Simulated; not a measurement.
`[AlH2][O]CCCl` + `FC[SiH3]` → `FC([SiH3])CCl` + `C[O][AlH2]`  (formal exchange of groups at a C–C bond)

Calculated with an electronic-structure code (gas phase, PBE0-D4/def2-TZVP geometries, no zero-point term in ΔE). CCSD(T)/CBS is the MP2 limit (def2-TZVPP, def2-QZVPP) plus CCSD(T) − MP2 in def2-TZVPP, frozen cores. Functionals use def2-TZVPP. One conformer a species, not always the lowest.

```json
{"level": "PBE0-D4", "ΔE (eV)": "0.05"}
{"level": "r2SCAN", "ΔE (eV)": "0.04"}
{"level": "MP2/def2-TZVPP", "ΔE (eV)": "0.07"}
{"level": "CCSD(T)/def2-TZVPP", "ΔE (eV)": "0.07"}
```

(1) What does CCSD(T)/CBS give? (An estimate is asked.)

Largest T1 diagnostic among the species: 0.012.

Answers

(1) The calculation gave: +0.07 eV. The listed levels differ from it by -0.02, -0.03, 0.00, 0.00 eV.

In def2-TZVPP, CCSD(T) changes the Hartree–Fock value by −0.06 eV (the triples alone add −0.01 eV) and MP2 changes it by −0.07 eV.

CCSD(T)/CBS has its own doubt, a few kJ/mol and more with outer-core shells, so smaller differences from it don't rank the levels.

Wall-clock times of runs on species here (8 to 11 atoms): PBE0-D4/def2-TZVPP single point (4 runs), 0.9 to 4.4 s each; CCSD(T)/def2-TZVPP single point (4 runs), 10 s to 3.2 min each. They ran on 2 to 4 threads of Arm Neoverse V1 or Arm Neoverse V2. The hosts were shared with other jobs. The program was a development build.
